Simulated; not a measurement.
Reactions of `C[CH](O)[GaH2]`.

Gas-phase electronic energies from the program, PBE0-D4/def2-TZVP geometries. CCSD(T)/CBS adds triple-zeta CCSD(T) − MP2 to the extrapolated MP2 energy (def2 sets, frozen cores). This one scheme is used for every species. For Ga, Ge, Mg, Se outer-core shells are correlated without core-valence functions, which leaves a few kJ/mol of doubt a bond. Scalar relativity is left out up to krypton. One conformer a species, not always the lowest. Close contacts that the SMILES don't draw, and that count in the energies: Ga···O 2.32 Å in `C[CH](O)[GaH2]`.

Order these by ΔE at CCSD(T)/CBS, lowest first. (Estimate.)
A. `C[CH](O)[GaH2]` + `[SiH3]S` → `S[SiH2][GaH2]` + ethanol
B. `C[CH](O)[GaH2]` + H₂S → `[SH][GaH2]` + ethanol
C. `C[CH](O)[GaH2]` + `[OH][Mg][Cl]` → `C[O][Mg][Cl]` + `O[CH2][GaH2]`
D. `C[CH](O)[GaH2]` + `B[SeH]` → `B[Se]C(C)O` + `[GaH3]`
E. `C[CH](O)[GaH2]` + `C[O][GeH]([F])[SH]` → `C[O][GeH]([F])[S]C` + `O[CH2][GaH2]`
F. `C[CH](O)[GaH2]` + `B1CN1` → `[GaH2][N]1BC1` + ethanol

B (-31.5 kcal/mol), F (-23.5 kcal/mol), A (-10.3 kcal/mol), D (+0.3 kcal/mol), E (+6.6 kcal/mol), C (+18.0 kcal/mol).

Largest T1 diagnostic: 0.014, for `[GaH2][N]1BC1`.

Wall-clock times of runs on species here: PBE0-D4/def2-TZVP vibrational analysis (13 runs), 2.9 s to 3.1 min each. They ran on 2 to 4 threads of various AMD EPYC, Arm Neoverse and Intel Xeon processors (where recorded), plus one NVIDIA H100 GPU for one of the runs. Some shared hosts and GPUs; development build.
